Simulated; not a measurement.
Q: All-electron atom: Cf XXV in [Xe] 4f14 5d6. Method: Dirac Kohn-Sham, PBE, spin-unpolarised, spherical densities, point nucleus; open shells fill j = l - 1/2 first; computed with a radial shooting solver on a logarithmic mesh with Libxc functionals. Some entries of the table are withheld. Estimate them.

orbital  occ.  eigenvalue (eV)  <1/r> (bohr^-1)
1s1/2       2        -136053.6            139.0
2s1/2       2        -26520.80            35.63
2p1/2       2        -25630.48              (1)
2p3/2       4        -20356.98              (2)
3s1/2       2        -7267.093            12.84
3p1/2       2        -6865.478            12.71
3p3/2       4        -5628.650            9.815
3d3/2       4        -5015.059            9.718
3d5/2       6        -4774.108            9.177
4s1/2       2        -2342.470            5.523
4p1/2       2        -2158.648            5.403
4p3/2       4        -1823.173            4.411
4d3/2       4        -1537.652            4.241
4d5/2       6        -1477.192            4.051
4f5/2       6        -1102.005            3.817
4f7/2       8        -1085.226            3.746
5s1/2       2        -952.5289            2.584
5p1/2       2        -875.3716            2.486
5p3/2       4        -779.8433            2.136
5d3/2       4        -663.2666              (3)
5d5/2       2        -646.9491              (4)

A: 
(1) 2p1/2 <1/r> (bohr^-1): 35.45
(2) 2p3/2 <1/r> (bohr^-1): 24.53
(3) 5d3/2 <1/r> (bohr^-1): 1.981
(4) 5d5/2 <1/r> (bohr^-1): 1.917

Timing: the run behind this needed 0.16 s of wall time on one thread (processor not recorded).
